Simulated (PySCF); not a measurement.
A species of formula C4H7NSi has this rotational fingerprint, computed with PBE0-D3(BJ)/def2-SVP geometry optimisation, gas phase (PySCF):

* Rotational constants: A = 6142, B = 1494, C = 1362 MHz
* Dipole components: |μa| = 0.89 D, |μb| = 1.16 D, |μc| = 0.62 D
* Inertial defect: -49.58 u·Å²
* κ: -0.94

**Question.** Which structure is it? (One computed conformer of each.)
A. `[SiH3]n1cccc1`
B. `[N:1]#[C:2][CH:3]1[CH2:4][SiH2:5][CH2:6]1` with C2–C3–C4–Si5 148°, C3–C4–Si5–C6 -19°, C4–Si5–C6–C3 19°, C2–C3–C6–Si5 -148°
C. `[CH:1]#[C:2]/[CH:3]=[N:4]\[SiH2:5][CH3:6]` with C3–N4–Si5–C6 119°
D. `[CH2:1]=[N:2][SiH2:3][C:4]#[C:5][CH3:6]` with C1–N2–Si3–C4 0°
E. `[CH:1]#[C:2][Si@@H:3]([CH3:4])[N:5]=[CH2:6]` with C2–Si3–N5–C6 118°
F. `[N:1]#[C:2][SiH2:3][CH:4]1[CH2:5][CH2:6]1` with C2–Si3–C4–C5 38° (cyclopropyl cyanosilane)

**Answer.** C. It is C#C/C=N\[SiH2]C, a near-prolate asymmetric top, point group C1. The candidates at the same level (rigid rotor, commonest isotopes):

```csv
SMILES,A (MHz),B (MHz),C (MHz),μa (D),μb (D),μc (D),Δ (u·Å²),point group,rotor
C=N[SiH2]C#CC,5835,1389,1145,2.61,1.59,0.00,-9.17,near Cs,asymmetric top
N#CC1C[SiH2]C1,8367,1708,1527,3.76,0.00,0.74,-25.31,Cs,near-prolate asymmetric top
[SiH3]n1cccc1,8281,2075,1693,1.41,0.00,0.01,-6.12,–,asymmetric top
C#C[Si@@H](C)N=C,3834,2090,1478,0.35,0.14,0.73,-31.61,C1,asymmetric top
N#C[SiH2]C1CC1,4404,2141,1655,3.15,2.04,0.02,-45.46,near Cs,asymmetric top
C#C/C=N\[SiH2]C,6142,1494,1362,0.89,1.16,0.62,-49.58,C1,near-prolate asymmetric top
```

`N#CC1C[SiH2]C1` has A 36 % too high; `C=N[SiH2]C#CC` has C 16 % too low; `N#C[SiH2]C1CC1` has B 43 % too high; `C#C[Si@@H](C)N=C` has B 40 % too high; `[SiH3]n1cccc1` has B 39 % too high. No structure here is proved a minimum.

Cost: 6 timed runs behind this (PBE0-D3(BJ)/def2-SVP geometry optimisation; inputs of 13 atoms) took 27 s to 3.6 min of wall time each (median 65 s), on one thread of Arm Neoverse N1 or Arm Neoverse V2 (where recorded). Some hosts were shared with other jobs.
